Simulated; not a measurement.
A made-up structure of CH2B2Cl (charge -1), singlet:

```
6
angstrom
Cl -1.0899 -2.2508 0.1789
C 0.9499 0.1334 -0.1987
B -0.2813 -0.5810 0.0463
B -0.4744 0.8485 0.1206
H 1.9834 0.0540 -0.4201
H -1.2580 1.7402 0.3079
```

It is relaxed with PBE-D4/def2-SVPD and then PBE0-D4/def2-TZVPD. Atoms count as bonded within 1.22 times the sum of their covalent radii (H–H: 0.88 Å). The end point is not checked to be a true minimum.

Q: Does its bonding change? (Judge from chemistry; the calculation decides.)

A: The calculation gives: No: no bond forms or breaks.

Where it ends: The first stage lowers the energy by 0.90 eV in 6 steps. It ends as CH₂B₂Cl ([Cl][B]1[BH][CH]1), total charge -1:
```
6
angstrom
Cl -0.9122 -2.4696 0.1361
C 0.7484 0.1063 -0.1565
B -0.4138 -0.7230 0.0710
B -0.4963 0.8528 0.1254
H 1.8099 0.1973 -0.3799
H -0.9063 1.9805 0.2389
```

Labels in which every atom is bracketed show which atoms are joined, not bond orders.

For scale, one of the runs: PBE0-D4/def2-TZVPD relaxation, 175 basis functions, launched by `dft run in.yaml --threads 2 --pin off --events-out ev --progress --plain --max-ram 4352MiB`. Hardware: 2 CPU threads of an Arm Neoverse V1, shared host. Wall time about 25 s.
